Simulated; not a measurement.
The numbers below are computed, except where a source is named.
Pa4+, 87 electrons, occupied as [Rn] 5f1. Code: a radial shooting solver on a logarithmic mesh with Libxc functionals. Model: scalar-relativistic Kohn-Sham, PBEsol, spin-polarised, spherical densities, finite nucleus; open shells are filled with parallel spins first (spin-orbit coupling, left out, can overturn this in heavy ions); Fermi nuclear charge, rms radius 5.6995 fm.

Normalised radial functions P(r) = r R(r), r in bohr:

| r | 6p down |
|---|---|
| 0.001333 | 0.0034 |
| 0.001539 | 0.0043 |
| 0.001777 | 0.0054 |
| 0.002069 | 0.0068 |
| 0.00239 | 0.0086 |
| 0.00276 | 0.0108 |
| 0.003187 | 0.0135 |
| 0.00371 | 0.0171 |
| 0.004285 | 0.0213 |
| 0.004949 | 0.0264 |
| 0.005761 | 0.0331 |
| 0.006653 | 0.0407 |
| 0.007684 | 0.0499 |
| 0.008874 | 0.0606 |
| 0.01033 | 0.0738 |
| 0.01193 | 0.0880 |
| 0.01378 | 0.1035 |
| 0.01604 | 0.1208 |
| 0.01853 | 0.1372 |
| 0.02139 | 0.1520 |
| 0.02471 | 0.1634 |
| 0.02876 | 0.1690 |
| 0.03322 | 0.1651 |
| 0.03836 | 0.1490 |
| 0.04466 | 0.1162 |
| 0.05158 | 0.0686 |
| 0.05957 | 0.0064 |
| 0.06879 | -0.0658 |
| 0.08009 | -0.1426 |
| 0.09249 | -0.2019 |
| 0.1068 | -0.2320 |
| 0.1244 | -0.2161 |
| 0.1436 | -0.1479 |
| 0.1659 | -0.0327 |
| 0.1915 | 0.1084 |
| 0.223 | 0.2461 |
| 0.2575 | 0.3219 |
| 0.2974 | 0.3087 |
| 0.3462 | 0.1853 |
| 0.3999 | -0.0133 |
| 0.4618 | -0.2382 |
| 0.5333 | -0.4190 |
| 0.6209 | -0.4900 |
| 0.717 | -0.4053 |
| 0.8281 | -0.1807 |
| 0.964 | 0.1517 |
| 1.113 | 0.4775 |
| 1.286 | 0.7381 |
| 1.485 | 0.8830 |
| 1.729 | 0.8928 |
| 1.996 | 0.7860 |
| 2.306 | 0.6103 |
| 2.684 | 0.4073 |
| 3.1 | 0.2427 |
| 3.58 | 0.1255 |
| 4.135 | 0.0552 |
| 4.813 | 0.0189 |
| 5.559 | 0.0055 |

6p down: eigenvalue -56.469 eV, 4 radial nodes at r = 0.0604, 0.172, 0.396, 0.902 bohr, <r> = 1.77 bohr, 90 % of the charge inside 2.51 bohr.

The run behind this took 0.41 s of wall time on one thread (processor not recorded).
